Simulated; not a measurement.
Results of a calculation; reference values are marked as such.
Task: All-electron atom: Ds I in [Rn] 5f14 6d8.5 7s1.5 (fractional occupations, a model configuration). Level of theory: Dirac Kohn-Sham, LDA (Slater exchange, Perdew-Wang correlation), spin-unpolarised, spherical densities, point nucleus; open shells fill j = l - 1/2 first (a radial shooting solver on a logarithmic mesh with Libxc functionals). Some entries of the table are withheld. Estimate them.

| orbital | occ. | eigenvalue (eV) | <1/r> (bohr^-1) | <r> (bohr) |
|---|---|---|---|---|
| 1s1/2 | 2 | -183354.1 | 182.6 | 0.01009 |
| 2s1/2 | 2 | -36925.96 | 48.45 | 0.04147 |
| 2p1/2 | 2 | -35748.69 | 48.08 | 0.03249 |
| 2p3/2 | 4 | -25926.33 | 28.13 | 0.04557 |
| 3s1/2 | 2 | (1) | 16.94 | 0.1098 |
| 3p1/2 | 2 | -9306.131 | 16.75 | 0.1020 |
| 3p3/2 | 4 | -6940.083 | 11.43 | 0.1253 |
| 3d3/2 | 4 | -6199.306 | 11.33 | (2) |
| 3d5/2 | 6 | -5787.806 | 10.53 | (3) |
| 4s1/2 | 2 | -2769.836 | 7.184 | 0.2360 |
| 4p1/2 | 2 | -2525.952 | 7.038 | 0.2322 |
| 4p3/2 | 4 | -1856.796 | 5.225 | 0.2753 |
| 4d3/2 | 4 | -1499.010 | 5.059 | 0.2668 |
| 4d5/2 | 6 | -1389.494 | 4.770 | 0.2783 |
| 4f5/2 | 6 | -918.9260 | 4.555 | 0.2578 |
| 4f7/2 | 8 | -886.9539 | 4.448 | 0.2632 |
| 5s1/2 | 2 | -700.4341 | 3.305 | 0.4687 |
| 5p1/2 | 2 | -594.6382 | 3.178 | 0.4783 |
| 5p3/2 | 4 | -405.2328 | 2.473 | 0.5642 |
| 5d3/2 | 4 | -257.5140 | 2.267 | 0.5997 |
| 5d5/2 | 6 | -230.6173 | 2.146 | 0.6261 |
| 6s1/2 | 2 | (4) | 1.440 | 0.9737 |
| 6p1/2 | 2 | (5) | 1.317 | 1.050 |
| 5f5/2 | 6 | -58.3888 | 1.751 | 0.7454 |
| 5f7/2 | 8 | -53.0253 | 1.704 | 0.7642 |
| 6p3/2 | 4 | (6) | 1.011 | 1.297 |
| 7s1/2 | 1.5 | -8.5832 | 0.4891 | 2.619 |
| 6d3/2 | 4 | -7.8363 | (7) | (8) |
| 6d5/2 | 4.5 | -5.3759 | (9) | (10) |
| 7p1/2 | 0 | -2.6220 | 0.3612 | 3.531 |
| 7p3/2 | 0 | -0.7442 | 0.2446 | 5.193 |

Result: 
(1) 3s1/2 eigenvalue (eV): -9828.101
(2) 3d3/2 <r> (bohr): 0.1069
(3) 3d5/2 <r> (bohr): 0.1133
(4) 6s1/2 eigenvalue (eV): -119.2434
(5) 6p1/2 eigenvalue (eV): -82.9306
(6) 6p3/2 eigenvalue (eV): -45.9567
(7) 6d3/2 <1/r> (bohr^-1): 0.7163
(8) 6d3/2 <r> (bohr): 1.826
(9) 6d5/2 <1/r> (bohr^-1): 0.6504
(10) 6d5/2 <r> (bohr): 2.013

Run time: the calculation behind this needed 0.21 s (wall time) on one thread (processor not recorded).
